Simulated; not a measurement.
Hs8+, 100 electrons, occupied as [Rn] 5f14. All-electron calculation, scalar-relativistic Kohn-Sham, r2SCAN, spin-polarised, spherical densities, finite nucleus; meta-GGA in the generalised Kohn-Sham scheme; Fermi nuclear charge, rms radius 5.97 fm (estimated from 0.836 A^(1/3) + 0.57 fm). Program: a radial shooting solver on a logarithmic mesh with Libxc functionals.

Normalised radial functions P(r) = r R(r), r in bohr:

r,6s,6p
0.0004661,0.0864,0.0016
0.0006217,0.1016,0.0025
0.0008225,0.1177,0.0038
0.001097,0.1352,0.0060
0.001463,0.1527,0.0092
0.001952,0.1685,0.0143
0.002582,0.1798,0.0217
0.003444,0.1835,0.0330
0.004593,0.1737,0.0496
0.006127,0.1443,0.0732
0.008106,0.0909,0.1040
0.01081,0.0080,0.1434
0.01442,-0.0970,0.1862
0.01923,-0.2012,0.2204
0.02545,-0.2600,0.2243
0.03394,-0.2211,0.1688
0.04527,-0.0479,0.0331
0.06038,0.2070,-0.1580
0.07989,0.3628,-0.2976
0.1066,0.2185,-0.2417
0.1421,-0.2144,0.0664
0.1895,-0.4992,0.3891
0.2508,-0.1812,0.3211
0.3345,0.5088,-0.2049
0.4461,0.6355,-0.6072
0.595,-0.1645,-0.2711
0.7873,-1.0324,0.5367
1.05,-1.1791,1.0759
1.401,-0.7085,0.9494
1.868,-0.2380,0.4780
2.472,-0.0427,0.1381
3.297,-0.0031,0.0188

6s: eigenvalue -210.54 eV, 5 radial nodes at r = 0.0111, 0.0479, 0.125, 0.271, 0.568 bohr, <r> = 1.01 bohr, 90 % of the charge inside 1.42 bohr. 6p: eigenvalue -149.23 eV, 4 radial nodes at r = 0.0477, 0.135, 0.303, 0.657 bohr, <r> = 1.22 bohr, 90 % of the charge inside 1.72 bohr.

Timing: the calculation behind this took 0.31 s (wall time) on one thread (processor not recorded).
